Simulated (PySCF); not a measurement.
Finite-field polarisability of At⁺ (astatine, charge +1)

[Xe] 4f14 5d10 6s2 6p4, high-spin 3P determinant. All numbers are calculated (PySCF 2.14, a scalar-relativistic core potential, in aug-cc-pVTZ-PP with one added diffuse shell each of d, f type with ECP60MDF (6s5p5d3f, 67 functions)). Frozen: 5s2 5p6 5d10. Energy changes in a uniform field (μhartree):

| axis | F (au) | HF | MP2 | CCSD | CCSD(T) |
| --- | --- | --- | --- | --- | --- |
| x | 0.003 | -102.891 | -104.244 | -104.298 | -104.467 |
| x | 0.006 | -411.664 | -417.080 | -417.298 | -417.973 |
| y | 0.0028 | -99.361 | -100.918 | -100.807 | -101.085 |
| y | 0.0056 | -397.595 | -403.828 | -403.384 | -404.494 |

By symmetry the remaining axis equals x.

Question: Derive α along x at CCSD(T) from the two fields.

Answer: With ΔE = −αF²/2 − γF⁴/24, α = −(16 ΔE(F) − ΔE(2F))/(6F²) = 23.21 bohr³.

Question: And the mean polarisability at each level?

Answer: The components xx, yy, zz at CCSD(T) are 23.21, 25.78, 23.21, the third axis being equal by symmetry to one of the two computed. Means: HF 23.69, MP2 24.02, CCSD 24.02, CCSD(T) 24.07 bohr³.

Spin-orbit coupling is strong in this species (close to jj coupling), so the high-spin LS determinant is a model state, not a physical level.
